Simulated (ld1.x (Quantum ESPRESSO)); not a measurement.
**Pseudopotential generation for copper: PAW, PBE, fully relativistic.**

```json
{"Element": "copper (Cu)", "Generator": "ld1.x (Quantum ESPRESSO) 7.5", "Type": "PAW", "Functional": "PBE", "Relativity": "fully relativistic", "Frozen core": "[Ne]", "Valence charge": "19", "Reference configuration": "3s2 3p6 3d10 4s0 4p0 (charge +1)", "Partial waves": "3s (bound): rcut 1.10, rcutus 1.40 bohr; 4s (bound, empty): rcut 1.10, rcutus 1.40 bohr; 3p (bound): rcut 1.05, rcutus 1.20 bohr; 4p (bound, empty): rcut 1.05, rcutus 1.20 bohr; 3d (bound): rcut 1.10, rcutus 1.25 bohr; 3d channel at -0.65 Ry: rcut 1.10, rcutus 1.25 bohr", "Local potential": "all-electron potential smoothed inside 0.90 bohr (lloc = -1)", "Core correction": "a·sin(br)/r model core, default radius (core density twice the valence density)", "Augmentation charge": "PSQ, radius 0.80 bohr"}
```

Open shells are filled in proportion to 2j + 1 (rel_dist='average').

(1) Is a potential produced?

## Answers

(1) No. ld1.x (Quantum ESPRESSO) 7.5 stopped with "new_paw_hamiltonian: negative rho": the spherical valence density built from the smooth waves and the augmentation charge turned negative at some radius.

Cost: the run behind this lasted 0.14 s of wall time on one thread (processor not recorded).
